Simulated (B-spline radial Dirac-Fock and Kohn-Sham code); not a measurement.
Form factor and incoherent scattering function of Pa⁴⁺

System: Pa⁴⁺ in the configuration [Rn] 5f1.

Model: relativistic Hartree-Fock (Dirac-Fock) wave functions, averaged over the configuration. Program: a radial atomic solver. f₀ is the Fourier transform of the spherical electron density, S the Waller-Hartree incoherent function, and s = sin θ/λ.

```
s (Å⁻¹)      f₀       S
      0  87.000   0.000
   0.05  86.137   0.861
    0.1  83.719   3.072
   0.15  80.184   5.889
    0.2  76.069   8.791
   0.25  71.842  11.615
    0.3  67.805  14.322
   0.35  64.095  16.851
    0.4  60.728  19.155
   0.45  57.661  21.252
    0.5  54.838  23.204
    0.6  49.753  26.893
    0.7  45.280  30.394
    0.8  41.356  33.665
    0.9  37.932  36.674
      1  34.933  39.401
    1.1  32.273  41.836
    1.2  29.878  43.997
    1.4  25.710  47.702
    1.6  22.266  50.906
    1.8  19.521  53.818
      2  17.424  56.508
    2.5  14.176  62.368
      3  12.140  66.904
    3.5  10.313  70.226
      4   8.633  72.705
      5   6.242  76.256
      6   5.055  78.726
```

f₀ starts at the number of electrons, 87, and has fallen to half at s ≈ 0.75 Å⁻¹. The sum of ⟨r²⟩ over the electrons is 47.65 bohr².

Values without a named source are computed, but for edge energies of neutral atoms, which are taken from tables.
